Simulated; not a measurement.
Results of a calculation; reference values are marked as such.
Numerical settings for the fermium ion Fm+, [Rn] 5f12 7s1. Level of theory: Dirac Kohn-Sham, LDA (Slater exchange, Perdew-Wang correlation), spin-unpolarised, spherical densities, point nucleus; open shells fill j = l - 1/2 first (a radial shooting solver on a logarithmic mesh with Libxc functionals). The defaults (mesh step 0.008 in ln r, mesh end at 40 bohr or more with all orbitals vanishing there, Anderson mixing 0.5 over 9 steps, residual threshold near 1e-9 with the energy settled to 1e-9 hartree or 1e-11 of itself, here a cap of 51 iterations) give E = -34905.942 hartree and 7s1/2 at -9.894 eV in 16 iterations. Run on one thread of a shared host, so times are rough (Arm Neoverse N1): 0.3 s of CPU time, 0.3 s wall, 16 iterations on 2686 mesh points. Changes against that run (0 stands for a change within the tolerance of the run):

setting	iterations	converged	E (mhartree)	e(7s1/2) (meV)	CPU (s)
mesh step in ln r 0.12	4	no	diverged	-	0.02
mesh step in ln r 0.05	16	yes	+0.759	+0.02	0.07
mesh step in ln r 0.012	16	yes	0	0	0.21
mesh end (bohr) 1	14	level above zero	+4.2e+05	+1.84e+06	0.19
mesh end (bohr) 5	15	yes	+90.4	+3e+03	0.27
residual threshold 0.1	10	yes	0	-0.212	0.23
residual threshold 1e-16	51	no	0	0	0.53
mixing 0.01	32	yes	0	0	0.58
linear mixing, mixing 0.5	43	yes	0	0	0.65
linear mixing, mixing 0.05	51	no	+8.9	-383	0.85
mixing history 3	18	yes	0	0	0.32
iteration cap 2	2	no	+3.26e+03	-6.79e+03	0.06

Settled on a wrong energy, with an occupied level pushed above zero by the early mesh end: mesh end (bohr) 1 (+420 hartree). Apart from these: settings that end as converged yet miss the energy by more than 1 mhartree: mesh end (bohr) 5 (+0.0904 hartree). A mesh that ends early acts as a hard wall.
